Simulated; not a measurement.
Input:

Input:
```yaml
crystal:
  periodic: [false, false, false]
  atoms:
    - {symbol: W, position_ang: [0.02181433, 0.00429698, 0.00691849]}
    - {symbol: H, position_ang: [-0.55713025, -1.59540083, -0.15211076]}
    - {symbol: H, position_ang: [-1.05713034, 1.27742461, -0.35985745]}
basis:
  gaussian:
    orbitals: def2-SVPD
total_charge: -1
magnetization: {spin_polarized: true, initial_magnetization: 3}
correlation: {method: ccsd_t, electrons: outside_noble_gas}
```

Problem. Which total energy does the run end on?

Solution. -67.61868 Eh (CCSD(T)/def2-SVPD). The basis has 51 functions.

This state (charge -1, quartet) is run at the relaxed geometry of the species with charge 0 and multiplicity 3.

The determinant is spin-contaminated: <S^2> is 4.56 against 3.75 for a pure state.
